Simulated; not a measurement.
PBE against B3LYP (VWN5) for [HfF4]+, multiplicity 2. Each level is taken at its own relaxed geometries (where no basis is named, def2-TZVP with def2 ECPs; DFT functionals carry a dispersion term only where D3 is named).

The structure compared is the lowest at B3LYP (VWN5) among those that both levels reach and that pass the checks made (modes over 15 cm⁻¹, clear bonding, no singlet with degenerate open orbitals and, where defined, T1 under 0.022 for singlets or 0.03 for open shells and <S²> within 0.1 of the pure value). Its geometry at B3LYP (VWN5):

```xyz
5

Hf     0.0003     0.0163     0.2946
F      0.7723     0.6126    -1.4777
F      1.0401    -1.0970     1.3596
F     -0.7632    -0.7622    -1.4089
F     -1.0493     1.2303     1.2324
```
Charge +1, spin multiplicity 2.

At PBE another end (same bonds; that end against this one: F–Hf 1.93 against 1.86/2.02 Å; sorted bond angles differing by up to 44°, perhaps another electronic state; D2d) lies 1.3 kcal/mol lower; it is left out because the other level gives no like end that passes the checks.

```csv
quantity,PBE,B3LYP (VWN5),PBE − B3LYP (VWN5)
shortest F–Hf bond (Å),1.863,1.859,+0.004
longest F–Hf bond (Å),2.024,2.023,+0.001
highest mode (cm⁻¹),701,726,-25
harmonic zero-point energy (kcal/mol),4.27,4.43,-0.16
```

The ab initio and DFT runs are unrestricted. Only some starts were tried; other isomers or loose complexes may lie lower. Modes are matched by rank, not by symmetry. 

B3LYP (VWN5) is itself an approximate functional, so these are differences between two approximations. Differences are taken before rounding.
Like structures have the same bonds, angles within 12° and torsions within 30°; open shells and d-metal species must also agree within 0.045 Å and 12 % in the top mode, and such a diatomic may not be both longer by over 0.015 Å and stiffer by over 3 % at one level, to screen out the grossest mismatches of electronic state.
Spin–orbit coupling is left out, which matters for heavy atoms. The multiplicity was held at 2; other spin states were not compared, and one may lie lower.
Bonds are judged by distance (1.2 times the sum of covalent radii, 1.32 for bridging hydrogen, 1.5 where pieces are held stiffly; atoms across a flat four-ring of two O, N, S or halogen bridges, and doubly bridged s-block atoms, are not joined).
